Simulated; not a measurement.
Results of a calculation; reference values are marked as such.
Pa0.5+, 90.5 electrons, occupied as [Rn] 5f(up 1, down 1) 7s2 6d(up 0.25, down 0.25) (fractional occupations, a model configuration). Level of theory: scalar-relativistic Kohn-Sham, PBE, spin-polarised, spherical densities, finite nucleus; Fermi nuclear charge, rms radius 5.6995 fm (a radial shooting solver on a logarithmic mesh with Libxc functionals).

Normalised radial functions P(r) = r R(r), r in bohr:

r               7s       5f       6d
0.0008901   0.0206   0.0000   0.0000
0.001045    0.0228   0.0000   0.0000
0.001226    0.0252   0.0000   0.0000
0.001427    0.0276   0.0000   0.0000
0.001675    0.0302   0.0000   0.0000
0.001965    0.0329   0.0000   0.0000
0.002306    0.0356   0.0000   0.0001
0.002706    0.0381   0.0000   0.0001
0.003176    0.0405   0.0000   0.0001
0.003727    0.0425   0.0000   0.0002
0.004373    0.0440   0.0000   0.0003
0.005132    0.0446   0.0000   0.0005
0.006023    0.0440   0.0000   0.0007
0.007011    0.0422   0.0000   0.0011
0.008228    0.0385   0.0000   0.0016
0.009656    0.0327   0.0001   0.0025
0.01133     0.0245   0.0002   0.0037
0.0133      0.0137   0.0003   0.0055
0.0156      0.0005   0.0005   0.0081
0.01831    -0.0147   0.0009   0.0117
0.02149    -0.0309   0.0015   0.0169
0.02522    -0.0465   0.0026   0.0239
0.02959    -0.0592   0.0045   0.0333
0.03473    -0.0664   0.0075   0.0452
0.04043    -0.0653   0.0121   0.0591
0.04744    -0.0535   0.0198   0.0760
0.05568    -0.0300   0.0315   0.0940
0.06534     0.0035   0.0490   0.1108
0.07667     0.0417   0.0742   0.1228
0.08998     0.0754   0.1088   0.1252
0.1056      0.0935   0.1539   0.1128
0.1239      0.0857   0.2088   0.0817
0.1454      0.0478   0.2701   0.0310
0.1706     -0.0137   0.3306  -0.0345
0.1986     -0.0771   0.3771  -0.0997
0.2331     -0.1235   0.4011  -0.1548
0.2736     -0.1249   0.3848  -0.1772
0.321      -0.0709   0.3167  -0.1523
0.3767      0.0247   0.1929  -0.0774
0.4421      0.1253   0.0194   0.0342
0.5188      0.1847  -0.1870   0.1544
0.6088      0.1684  -0.4012   0.2476
0.7145      0.0713  -0.5943   0.2810
0.8384     -0.0752  -0.7399   0.2364
0.9839     -0.2148  -0.8219   0.1171
1.145      -0.2883  -0.8390  -0.0448
1.344      -0.2691  -0.8015  -0.2338
1.577      -0.1484  -0.7214  -0.4074
1.851       0.0438  -0.6145  -0.5371
2.172       0.2573  -0.4968  -0.6074
2.549       0.4403  -0.3827  -0.6172
2.992       0.5564  -0.2819  -0.5772
3.511       0.5905  -0.1990  -0.5025
4.12        0.5463  -0.1339  -0.4067
4.835       0.4435  -0.0846  -0.3030
5.628       0.3227  -0.0510  -0.2103
6.605       0.2032  -0.0276  -0.1302
7.751       0.1108  -0.0135  -0.0720
9.096       0.0511  -0.0058  -0.0346
10.67       0.0194  -0.0021  -0.0142
12.53       0.0060  -0.0007  -0.0048

7s: eigenvalue -6.811 eV, 6 radial nodes at r = 0.0157, 0.0643, 0.165, 0.363, 0.775, 1.79 bohr, <r> = 3.93 bohr, 90 % of the charge inside 5.68 bohr. 5f: eigenvalue -5.730 eV, 1 radial node at r = 0.449 bohr, <r> = 1.58 bohr, 90 % of the charge inside 2.61 bohr. 6d: eigenvalue -5.332 eV, 3 radial nodes at r = 0.157, 0.422, 1.10 bohr, <r> = 3.10 bohr, 90 % of the charge inside 4.79 bohr.

Cost: the calculation behind this needed 0.32 s (wall time) on one thread (processor not recorded).
